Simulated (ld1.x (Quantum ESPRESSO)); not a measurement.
**Scattering properties, TM semilocal potential for K**

- Element: K
- Generator: ld1.x (Quantum ESPRESSO) 7.5
- Type: norm-conserving Troullier–Martins (semilocal form)
- Functional: PW91
- Relativity: scalar-relativistic
- Frozen core: [Ne] 3s2
- Valence charge: 7
- Reference configuration: 3p6 3d0 4s0 4p1
- Partial waves: 3p (bound): rc 1.80 bohr; 3d (bound, empty): rc 4.20 bohr; 4s (bound, empty): rc 1.45 bohr
- Local potential: the s channel
- Core correction: none

Occupied shells without a wave of their own: 4p. They enter only through the test configuration that unscreens the potential.

The phase is arctan(r·u′/u) with u = r·R(r), unwrapped; energies in Ry, scanned from -3 to 5 Ry. A pole is an energy at which the radial function vanishes at the test radius. The pseudo phase is shifted by a multiple of π to meet the all-electron one at the reference energy, and phase errors are pseudo minus all-electron; the curves can meet again beyond the range given. Levels narrower than the energy grid can be missing from the lists of poles. Where the grid stepped over a known ghost or core level, its pole and its step of π were put in at the level’s energy. n/a: not evaluated, since a narrow level or a reset projector energy made the automatic matching unsafe.

| channel | radius (bohr) | reference energy (Ry) | poles, all-electron | poles, pseudo | unbroken range about the reference energy with phases within 0.05 rad | phase error 1 Ry above the reference energy (rad) |
| --- | --- | --- | --- | --- | --- | --- |
| s | 4.54 | -0.22 | -2.71, 0.31, 2.90 | 0.38, 3.64 | -2.7 to 0.7 | +0.058 |
| p | 4.54 | -1.50 | 0.74, 3.40 | 0.73, 3.35 | n/a | n/a |
| d | 4.54 | -0.03 | 0.17, 1.58, 4.16 | 0.20, 2.32 | below 0.1 | +1.512 |

The ghost test of this file was not conclusive. The 4s radius (1.45 bohr) lies inside the outermost node of the all-electron wave (1.58 bohr), which a nodeless pseudo-wave cannot match soundly.

Phases in the d channel:

```tsv
E (Ry)	all-electron	pseudo
-3.00	1.444	1.444
-2.76	1.438	1.439
-2.52	1.432	1.433
-2.28	1.425	1.426
-2.04	1.417	1.417
-1.80	1.407	1.408
-1.56	1.395	1.396
-1.32	1.380	1.381
-1.08	1.360	1.362
-0.84	1.332	1.335
-0.60	1.288	1.293
-0.36	1.204	1.211
-0.12	0.892	0.899
0.12	-1.422	-1.372
0.36	-1.845	-1.736
0.60	-2.356	-1.926
0.84	-3.962	-2.305
1.08	-4.474	-3.511
1.32	-4.625	-4.280
1.56	-4.706	-4.501
1.80	-4.769	-4.601
2.04	-4.835	-4.661
2.28	-4.937	-4.705
2.52	-5.197	-4.744
2.76	-6.560	-4.784
3.00	-7.488	-4.832
3.24	-7.675	-4.909
3.48	-7.752	-5.081
3.72	-7.798	-5.872
3.96	-7.831	-7.331
4.20	-7.858	-7.618
4.44	-7.884	-7.716
4.68	-7.912	-7.767
4.92	-7.946	-7.800
```

The calculation behind this took 2.2 s of wall time on one thread (processor not recorded).
